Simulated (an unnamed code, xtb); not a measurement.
PBE-D3(BJ) against CCSD(T) for [TeH3]+, multiplicity 1. Each level is taken at its own relaxed geometries (xtb for GFN-FF, GFN1-xTB, GFN2-xTB; the unnamed code for the rest; where no basis is named, def2-TZVP with def2 ECPs; correlated levels with the program's default frozen cores; DFT functionals carry a dispersion term only where D3 is named).

The structure compared is the lowest at CCSD(T) among those that both levels reach and that pass the checks made (modes over 15 cm⁻¹, clear bonding, no singlet with degenerate open orbitals and, where defined, T1 under 0.022 for singlets or 0.03 for open shells and <S²> within 0.1 of the pure value). Its geometry at CCSD(T):

```xyz
4

Te     0.0000     0.0000    -0.5494
H      1.3715     0.0000     0.3815
H     -0.6858     1.1878     0.3815
H     -0.6858    -1.1878     0.3815
```
Charge +1, spin multiplicity 1.

```csv
quantity,GFN-FF,GFN1-xTB,GFN2-xTB,HF,PBE-D3(BJ),B3LYP (VWN5)-D3(BJ),MP2,CCSD(T),PBE-D3(BJ) − CCSD(T)
D3h saddle (trigonal planar; mode on H atoms) above the C3v minimum (kcal/mol),-,-,-,46.7,46.3,47.0,44.0,45.8,+0.5
mean Te–H bond (Å),1.697,1.613,1.634,1.645,1.679,1.668,1.647,1.658,+0.022
highest mode (cm⁻¹),-,2312,1978,2288,2067,2121,2234,2160,-93
harmonic zero-point energy (kcal/mol),-,13.59,11.86,13.95,12.47,12.85,13.42,13.04,-0.57
```

A dash: that level gave no like point that passes the checks, or, for GFN-FF, its modes and saddle points are not compared.

Energy differences are electronic, without zero-point terms. The ab initio and DFT runs are restricted. Only some starts were tried; other isomers or loose complexes may lie lower. Modes are matched by rank, not by symmetry. 

CCSD(T) is a level with limits of its own, so these are differences from it and not errors. Differences are taken before rounding.
CCSD(T): Frozen orbitals beyond the core potentials: 4.
GFN-FF builds its bonding topology from the geometry at which each relaxation starts.
Bonds are judged by distance (1.2 times the sum of covalent radii, 1.32 for bridging hydrogen, 1.5 where pieces are held stiffly; atoms across a flat four-ring of two O, N, S or halogen bridges, and doubly bridged s-block atoms, are not joined).
